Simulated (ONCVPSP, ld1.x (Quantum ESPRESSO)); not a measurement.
# Pseudopotentials across the periodic table

Generated with ld1.x 7.5 (TM, RRKJ, ultrasoft, PAW), atompaw 4.2 or ONCVPSP 4.0.1. The cutoff is in Ry: for ld1.x and atompaw files where the sum of valence levels is converged to 10 mRy in a Bessel basis, for ONCV files where the hardest occupied wave has 1 mHa per electron of residual kinetic energy. The error is the largest all-electron minus pseudo excitation energy over each file’s own test configurations (ionisations up to +4, promotions, holes and added fractions of an electron), all of which were solved. The labels leave out finer settings (local radius, basis sizes, second energies), which also bear on the numbers. Spin-polarised tests are not counted. The rows are a selection from randomly drawn settings: files with unsolved tests, undetermined cutoffs or missed reference levels are left out.

A true bound ghost makes a file unfit for plane-wave use even where its test errors are small: the radial tests pick states by their node count and pass the ghost by.

```tsv
element	potential	cutoff (Ry)	largest error (meV)	bound ghosts
B	TM semilocal, PBEsol, scalar-relativistic, rc 1.05/4.20 (sp), local p, core correction yes, reference 2s2 2p1	45	+728	none
Cl	ultrasoft, LDA (PZ), fully relativistic, rc 1.10/1.55/1.85 (spd), local smoothed, core correction no, reference 3s1.5 3p5.5	35	+119	s
Cr	ONCV, PBE, scalar-relativistic, rc 2.85/1.15/1.15 (spd), local d, core correction yes, reference 3p6 3d5 4s0.5, qcut 2.2/9.7/13.2, projectors 2/3/0	136	-183	s
Nd	ONCV, LDA (Perdew-Zunger), scalar-relativistic, rc 2.55/2.20/3.75 (spd), local smoothed, core correction yes, reference 5s2 5p6 5d1 6s2, qcut 5.4/7.3/4, projectors 2/3/1	29	-56	none
U	ONCV, PBE, fully relativistic, rc 2.10/2.55/3.30/1.60 (spdf), local smoothed, core correction yes, reference 5f3 6s2 6p6 6d1 7s1.75 7p0.25, qcut 4.8/5.3/5.4/9.5, projectors 2/2/2/2	77	-0.6	s, p3/2, p1/2
Fm	ONCV, LDA (Perdew-Wang 92), scalar-relativistic, rc 2.00/2.40/1.95/1.30 (spdf), local smoothed, core correction yes, reference 5f12 6s2 6p6 7s2, qcut 6.8/6.2/4.8/13.4, projectors 2/3/1/2	144	+54	s, p, d, f
```

(1) Fill in the row for Hf: ONCV, PBE, scalar-relativistic, rc 2.90/2.00/2.20 (spd), local p, core correction yes, reference 5p6 5d2 6s1.5, qcut 2.4/8.5/4.4, projectors 2/0/2.

(2) Fill in the row for Ge: ONCV, PW91, scalar-relativistic, rc 1.95/2.00/2.15 (spd), local smoothed, core correction no, reference 4s2 4p2, qcut 4/4.6/5.1, projectors 1/2/1.

(3) Fill in the row for Li: ONCV, PBEsol, scalar-relativistic, rc 1.15/4.00 (sp), local smoothed, core correction no, reference 1s2 2s0.75 2p0.25, qcut 13.7/2.4, projectors 2/2.

Answers

(1) cutoff 42 Ry, largest error -93 meV, bound ghosts: none.

(2) cutoff 14 Ry, largest error +103 meV, bound ghosts: none.

(3) cutoff 107 Ry, largest error +525 meV, bound ghosts: none.

Run times: 9 timed runs behind this took 1.8 to 9.7 s of wall time each (median 3.8 s), on one thread (processor not recorded).
